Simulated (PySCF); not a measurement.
Isomers of C7H9Cl, mass 128.039 u with the commonest isotopes. Level of theory: PBE0/pcSseg-1 in PySCF (dipole) on a GFN2-xTB geometry, gas phase. One conformer each, none proved a minimum here; rigid rotors.

Task: Order these by rotational constant A, largest first.
A. `[CH2:1]=[CH:2][C@@H:3]1[CH2:4][C@:5]12[CH2:6][C@H:7]2[Cl:8]` with C1–C2–C3–C4 -146°
B. `Cl[C@]12C[C@H](CC1)C=C2`
C. 4-chloronortricyclene (`Cl[C@]12C[C@@H]3[C@H](C1)[C@@H]3C2`)
D. `[CH3:1][C:2]1=[CH:3][C:4]([Cl:5])=[CH:6][CH2:7][CH2:8]1` with C2–C3–C4–Cl5 -166°, C4–C6–C7–C8 -32°, C6–C7–C8–C2 45°, C1–C2–C8–C7 151°

Result: A (5055 MHz), C (3856 MHz), B (3439 MHz), D (3049 MHz).

Task: Order these by rotational constant C, smallest first.
A. `[CH2:1]=[CH:2][C@@H:3]1[CH2:4][C@:5]12[CH2:6][C@H:7]2[Cl:8]` with C1–C2–C3–C4 -146°
B. `Cl[C@@]12C=C[C@@H](CC1)C2`
C. 4-chloronortricyclene (`Cl[C@]12C[C@@H]3[C@H](C1)[C@@H]3C2`)
D. `[CH3:1][C:2]1=[CH:3][C:4]([Cl:5])=[CH:6][CH2:7][CH2:8]1` with C2–C3–C4–Cl5 -166°, C4–C6–C7–C8 -32°, C6–C7–C8–C2 45°, C1–C2–C8–C7 151°

Result: A (767.1 MHz), D (870.4 MHz), B (1343 MHz), C (1421 MHz).

Task: Order these by rotational constant B, largest first.
A. 4-chloronortricyclene (`C1[C@H]2[C@H]3C[C@]1(Cl)C[C@H]32`)
B. `[CH3:1][C:2]1=[CH:3][C:4]([Cl:5])=[CH:6][CH2:7][CH2:8]1` with C2–C3–C4–Cl5 -166°, C4–C6–C7–C8 -32°, C6–C7–C8–C2 45°, C1–C2–C8–C7 151°
C. `Cl[C@@]12C=C[C@@H](CC1)C2`
D. `[CH2:1]=[CH:2][C@@H:3]1[CH2:4][C@:5]12[CH2:6][C@H:7]2[Cl:8]` with C1–C2–C3–C4 -146°

Result: C (1485 MHz), A (1421 MHz), B (1169 MHz), D (804.1 MHz).

| SMILES | point group | Ia (u·Å²) | Ib (u·Å²) | Ic (u·Å²) | κ | μa (D) | μb (D) | μc (D) |
| --- | --- | --- | --- | --- | --- | --- | --- | --- |
| Cl[C@@]12C=C[C@@H](CC1)C2 | – | 146.95 | 340.30 | 376.44 | -0.86 | 2.32 | 0.29 | 0.04 |
| CC1=CC(Cl)=CCC1 | C1 | 165.75 | 432.46 | 580.62 | -0.73 | 2.60 | 0.64 | 0.05 |
| C=C[C@@H]1C[C@]12C[C@H]2Cl | C1 | 99.98 | 628.54 | 658.84 | -0.98 | 1.60 | 0.54 | 0.08 |
| Cl[C@]12C[C@@H]3[C@H](C1)[C@@H]3C2 | C3v | 131.07 | 355.65 | 355.68 | -1.00 | 2.23 | 0.00 | 0.00 |

Time and hardware: 4 timed runs behind this (PBE0/pcSseg-1 NMR shielding; inputs of 17 atoms) needed 22 s to 2.8 min of wall time each, on one thread of Intel Xeon at 2.5 GHz (where recorded). Some hosts were shared, so the times are rough.
